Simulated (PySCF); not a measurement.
# Static response to an electric field

C6H10O.
Numbering: `[CH2:1]=[CH:2]/[CH:3]=[CH:4]\[O:5][CH2:6][CH3:7]` (hydrogens: H8, H9 on C1; H10 on C2; H11 on C3; H12 on C4; H13, H14 on C6; H15, H16, H17 on C7)

Cartesian coordinates in Å at the GFN2-xTB level; atoms count from 1:
```
atom  x, y, z in Å
C1     3.5370    0.0005    0.4246
C2     2.2103    0.0104    0.3401
C3     1.4755   -0.3089   -0.8591
C4     0.1397   -0.3025   -0.9357
O5    -0.6499    0.0293    0.1143
C6    -2.0423   -0.1162   -0.0749
C7    -2.7500    0.4795    1.1309
H8     4.1549   -0.2504   -0.4222
H9     4.0503    0.2406    1.3393
H10    1.6064    0.2656    1.1999
H11    2.0384   -0.5694   -1.7425
H12   -0.3735   -0.5567   -1.8585
H13   -2.3535    0.3984   -0.9955
H14   -2.2937   -1.1825   -0.1760
H15   -2.4995    1.5327    1.2250
H16   -3.8252    0.3751    1.0194
H17   -2.4319   -0.0333    2.0342
```

Level: CAM-B3LYP/def2-SVPD (PySCF), static field, nuclei fixed, core orbitals frozen in the response. The polarisability tensor in these axes (au):

```
x   131.64   0.23   5.81
y     0.23  58.67   4.37
z     5.81   4.37  72.01
```

Task: Give the principal values, the mean and the anisotropy Δα = √{½[(α1 − α2)² + (α2 − α3)² + (α1 − α3)²]}.

Result: Principal values 57.34, 72.78 and 132.21 au; mean 87.44 au = 12.96 Å³ = 14.42 × 10⁻⁴⁰ C²·m²/J; Δα = 68.47 au (78 % of the mean).

Task: What is the dipole moment, and where does it point?

Result: (-2.04, -0.26, -0.72) D, 2.18 D in size, pointing from the negative to the positive side. Measured along this direction, the outermost atoms are H9 at the negative end and H16 at the positive end.

Task: Find the Langevin capture rate constant for NO+ (29.998 u) meeting this molecule (98.073 u), k = 2.342 × 10⁻⁹ cm³/s × √(α in Å³ / reduced mass in u).

Result: The reduced mass is 22.97 u, so k = 1.76 × 10⁻⁹ cm³/s. The formula leaves out the permanent dipole, which adds to the capture rate.

Task: Molar refractivity from α?

Result: Lorentz–Lorenz: R = (4π/3)N_A α = 2.5225 cm³/(mol·Å³) × 12.96 Å³ = 32.7 cm³/mol, in the limit of long wavelengths.

Task: What would n − 1 = 2πNα be for an ideal gas of these molecules at 273.15 K and 1 atm, electronic part alone?

Result: N = p/kT = 2.6868 × 10¹⁹ cm⁻³, so n − 1 = 2π × N × 12.96 × 10⁻²⁴ cm³ = 2187 × 10⁻⁶ at long wavelengths, for an ideal gas.

Task: Give the eigenvalues of the traceless quadrupole moment Θ = ½Σq(3rr − r²1), origin at the centre of nuclear charge.

Result: -6.16, 1.49, 4.67 D·Å. The values depend on the origin, since the dipole doesn't vanish. The electronic extent ⟨r²⟩ about the same centre is 1211 bohr², a root-mean-square distance of 2.51 Å for the 54 electrons.

One conformer (not necessarily the lowest) at the GFN2-xTB geometry, without solvent, vibrations or thermal averaging.

The TDDFT CAM-B3LYP/def2-SVPD run behind this (17 atoms in its input) needed 55 s (wall time) on one thread (processor not recorded).
